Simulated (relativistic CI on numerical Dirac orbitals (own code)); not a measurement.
Calculated at this level of theory: Dirac-Coulomb-Breit CI, KLI orbitals optimised for each configuration, QED by a radiative potential, unscaled Slater integrals (own radial code, finite nucleus).

CI space (outside the closed core 1s2): 2s, 2p, 3s, 3p, 3d, 4s, 4p, 4d, 4f, 5s, 5p, 5d, 5f, 5g, 6s, 6p, 6d. Levels of other configurations are missing.

At this charge energies of transitions that change n are usually good to better than 1 %, and those within a shell (Δn = 0) to a few per cent.

Outline of the computed level scheme of Cn CX. Lowest level of each configuration: 2s ²S1/2 at 0.0 eV; 2p ²P°1/2 at 293.3 eV; 3s ²S1/2 at 32021.5 eV; 3p ²P°1/2 at 32082.8 eV; 3d ²D3/2 at 35584.3 eV; 4s ²S1/2 at 42629.2 eV; 4p ²P°1/2 at 42651.3 eV; 4d ²D3/2 at 44097.3 eV; 4f ²F°5/2 at 44412.4 eV.

Some strong electric-dipole decays among the lowest 15 levels: 3d ²D3/2 → 2p ²P°1/2 (1.0e+16 s⁻¹); 3d ²D5/2 → 2p ²P°3/2 (9.2e+15 s⁻¹); 3p ²P°1/2 → 2s ²S1/2 (6.1e+15 s⁻¹); 4d ²D3/2 → 2p ²P°1/2 (4.0e+15 s⁻¹); 4d ²D5/2 → 2p ²P°3/2 (3.0e+15 s⁻¹); 3s ²S1/2 → 2p ²P°3/2 (2.4e+15 s⁻¹); 4p ²P°1/2 → 2s ²S1/2 (2.4e+15 s⁻¹); 4f ²F°5/2 → 3d ²D3/2 (2.0e+15 s⁻¹).

Timing: the run behind this took 1.3 s of wall time on one thread (processor not recorded).
